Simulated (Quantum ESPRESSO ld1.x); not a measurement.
Values are calculated unless marked as measured or tabulated.
All-electron atom: neutral actinium in [Rn] 7s2 6f1 (not the ground configuration).

Level of theory: scalar-relativistic Kohn-Sham, LDA (Slater exchange, Perdew-Wang correlation), spin-polarised, spherical densities, point nucleus; open shells are filled with parallel spins first (ld1.x of Quantum ESPRESSO 7.5).

Energy parts (hartree):
total: -25690.654
kinetic: 29843.146
electron-nucleus: -64720.054
Hartree: 9617.896
exchange-correlation: -431.642

Orbitals (lengths in bohr, moments of r in powers of bohr; r(max) is where P^2 peaks):
| orbital | occ. | eigenvalue (hartree) | <r> | <1/r> | r(max) |
|---|---|---|---|---|---|
| 1s up | 1 | -3933.99 | 0.01432 | 115.9 | 0.008610 |
| 1s down | 1 | -3933.99 | 0.01432 | 115.9 | 0.008610 |
| 2s up | 1 | -726.449 | 0.06019 | 27.29 | 0.05079 |
| 2s down | 1 | -726.449 | 0.06019 | 27.29 | 0.05079 |
| 2p up | 3 | -610.017 | 0.05564 | 23.15 | 0.04304 |
| 2p down | 3 | -610.017 | 0.05564 | 23.15 | 0.04304 |
| 3s up | 1 | -181.286 | 0.1553 | 10.08 | 0.1436 |
| 3s down | 1 | -181.286 | 0.1553 | 10.08 | 0.1436 |
| 3p up | 3 | -148.700 | 0.1588 | 8.905 | 0.1455 |
| 3p down | 3 | -148.700 | 0.1588 | 8.905 | 0.1455 |
| 3d up | 5 | -119.011 | 0.1443 | 8.295 | 0.1187 |
| 3d down | 5 | -119.011 | 0.1443 | 8.295 | 0.1187 |
| 4s up | 1 | -45.1584 | 0.3378 | 4.384 | 0.3203 |
| 4s down | 1 | -45.1584 | 0.3378 | 4.384 | 0.3203 |
| 4p up | 3 | -34.5033 | 0.3628 | 3.883 | 0.3410 |
| 4p down | 3 | -34.5033 | 0.3628 | 3.883 | 0.3410 |
| 4d up | 5 | -23.3099 | 0.3775 | 3.506 | 0.3447 |
| 4d down | 5 | -23.3098 | 0.3775 | 3.506 | 0.3447 |
| 4f up | 7 | -11.2584 | 0.3788 | 3.154 | 0.3016 |
| 4f down | 7 | -11.2584 | 0.3788 | 3.154 | 0.3016 |
| 5s up | 1 | -9.85468 | 0.7135 | 1.948 | 0.6732 |
| 5s down | 1 | -9.85465 | 0.7135 | 1.948 | 0.6732 |
| 5p up | 3 | -6.62913 | 0.8045 | 1.682 | 0.7482 |
| 5p down | 3 | -6.62910 | 0.8045 | 1.682 | 0.7482 |
| 5d up | 5 | -3.14048 | 0.9610 | 1.372 | 0.8573 |
| 5d down | 5 | -3.14044 | 0.9610 | 1.372 | 0.8573 |
| 6s up | 1 | -1.69140 | 1.592 | 0.8233 | 1.458 |
| 6s down | 1 | -1.69136 | 1.592 | 0.8232 | 1.458 |
| 6p up | 3 | -0.92913 | 1.956 | 0.6586 | 1.742 |
| 6p down | 3 | -0.92911 | 1.956 | 0.6586 | 1.742 |
| 6f up | 1 | -0.01649 | 15.87 | 0.07281 | 14.88 |
| 6f down | 0 | -0.01200 | 16.78 | 0.06949 | 15.63 |
| 7s up | 1 | -0.27851 | 3.924 | 0.3204 | 3.522 |
| 7s down | 1 | -0.27819 | 3.918 | 0.3208 | 3.520 |

The highest occupied level is 6f up at -0.449 eV. Summed over all electrons, <r^2> = 366.2 bohr^2, which gives a Langevin (diamagnetic) susceptibility term of -290 x 10^-6 cm^3/mol.

Run time: the run behind this needed 1 s of wall time on one thread of Intel Xeon at 2.6 GHz. The host was shared with other jobs, which can slow a run.
